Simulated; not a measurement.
`F[SiH](F)[Si](Cl)(Cl)Cl` and `O[Si](Cl)(Cl)Cl` differ in one atom or group.

PBE0-D4/def2-TZVP geometries, multiplicity 1. Each molecule was computed in one conformer, which needn't be the lowest.

```csv
property,`F[SiH](F)[Si](Cl)(Cl)Cl`
LUMO energy (PBE/def2-TZVPP) / eV,-1.91
HOMO energy (PBE/def2-TZVPP) / eV,-7.48
"ideal-gas entropy at 298 K and 1 bar (rigid rotor, harmonic PBE0-D4/def2-TZVP) / J/(mol·K)",430
size of the dipole moment (B3LYP/def2-TZVPP) / D,1.04
HOMO–LUMO gap (PBE0/def2-TZVPP) / eV,7.68
HOMO–LUMO gap (B3LYP/def2-TZVPP) / eV,7.34
```

(1) Give the same properties after the change, and the shifts. (An estimate is asked.)

## Answers

(1) The program gave:
```
                                                                                  property  `O[Si](Cl)(Cl)Cl`  shift
                                                         LUMO energy (PBE/def2-TZVPP) / eV              -1.03   0.88
                                                         HOMO energy (PBE/def2-TZVPP) / eV              -7.88  -0.40
ideal-gas entropy at 298 K and 1 bar (rigid rotor, harmonic PBE0-D4/def2-TZVP) / J/(mol·K)                352    -78
                                          size of the dipole moment (B3LYP/def2-TZVPP) / D               1.62   0.58
                                                      HOMO–LUMO gap (PBE0/def2-TZVPP) / eV               9.30   1.62
                                                     HOMO–LUMO gap (B3LYP/def2-TZVPP) / eV               8.70   1.36
```

With PBE0 the HOMO falls by 0.55 eV and the LUMO rises by 1.07 eV, so the gap widens by about 1.62 eV. PBE moves the HOMO by -0.40 eV and ωB97M-V by -0.77 eV. The zero-point energy changes by -3.8 kJ/mol with -6 modes. Dipoles are sizes alone; their direction can turn. Modes under 60 cm⁻¹, often nearly free rotors, make the harmonic entropy too high.

B3LYP here is the variant with VWN-RPA as its local correlation; programs differ in this.

Positive LUMOs are unbound, so they and the gaps depend on the basis.

Wall-clock times of runs on species here (6 to 8 atoms): PBE0-D4/def2-TZVPP single point (2 runs), 5.5 to 6 s each on 2 threads, plus one NVIDIA H100 GPU for one of the runs; B97M-V/def2-TZVPP single point (2 runs), 6.5 to 13 s each on 2 threads, plus one NVIDIA H100 GPU for one of the runs; PBE0-D4/def2-TZVP relaxation (2 runs), 24 to 41 s each on 2 threads, plus one NVIDIA H100 GPU for one of the runs; PBE0-D4/def2-TZVP vibrational analysis (2 runs), 2.7 to 2.8 min each on 2 threads, plus one NVIDIA H100 GPU for one of the runs. The processor was AMD EPYC 7R13 (where recorded). Some hosts and some GPUs were shared, and the program was a development build.
